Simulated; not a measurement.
Reactions of C7H12 (`CCC#CCCC`).

Program: an electronic-structure code. Geometries: PBE0-D4/def2-TZVP. ΔE: electronic, gas phase. CCSD(T)/CBS adds triple-zeta CCSD(T) − MP2 to the extrapolated MP2 energy (def2 sets, frozen cores). This one scheme is used for every species. Functionals use def2-TZVPP. def2 core potentials past Kr. For In, Se, Te outer-core shells are correlated without core-valence functions, which leaves a few kJ/mol of doubt a bond. Scalar relativity is left out up to krypton. Each species was taken in one conformer, which may not be the lowest.

| reaction | CCSD(T)/CBS(def2) (kcal/mol) |
| --- | --- |
| `CCC#CCCC` + `BC[SiH3]` → `BC[SiH2]CC` + `C#CCCC` | ? |
| `CCC#CCCC` + `[CH3][Zn][TeH]` → `[CH3][Zn][Te]C` + `CC#CCCC` | ? |
| `CCC#CCCC` + CH₄ → `CC#CCCC` + `CC` | 2.0 |
| `CCC#CCCC` + `CCCS` → `CCCSCC` + `CC#CCC` | 0.5 |
| `CCC#CCCC` + `O[SiH2]CS` → `CO[SiH2]CS` + `CCC#CCC` | 14.5 |
| `CCC#CCCC` + CH₃SH → `CCCSC` + `C#CCC` | 4.3 |
| `CCC#CCCC` + `B[SeH]` → `B[Se]CC` + `C#CCCC` | ? |
| `CCC#CCCC` + H₂ → `C#CCC` + `CCC` | -9.5 |
| `CCC#CCCC` + `C1NCS1` → `CN1CSC1` + `CC#CCCC` | 2.7 |
| `CCC#CCCC` + `[F][In]([F])[SH]` → `C[S][In]([F])[F]` + `CCC#CCC` | 4.3 |

Question: Fill in the missing values. (An estimate is asked.)

Answer: The calculation gave: `CCC#CCCC` + `BC[SiH3]` → `BC[SiH2]CC` + `C#CCCC`: -3.7 kcal/mol; `CCC#CCCC` + `[CH3][Zn][TeH]` → `[CH3][Zn][Te]C` + `CC#CCCC`: +0.7 kcal/mol; `CCC#CCCC` + `B[SeH]` → `B[Se]CC` + `C#CCCC`: +3.1 kcal/mol.

Largest T1 diagnostic: 0.016, for `[F][In]([F])[SH]`.

Wall-clock times of runs on species here (2 to 19 atoms): PBE0-D4/def2-TZVPP single point (26 runs), 0.05 to 7.5 s each on 2 to 4 threads, plus one NVIDIA H100 GPU for 4 of the runs; PBE0-D4/def2-TZVP vibrational analysis (20 runs), 0.15 s to 4.7 min each on 2 to 4 threads, plus one NVIDIA H100 GPU for 2 of the runs. They ran on various AMD EPYC, Arm Neoverse and Intel Xeon processors (where recorded). Some hosts and some GPUs were shared with other jobs. The program was a development build.
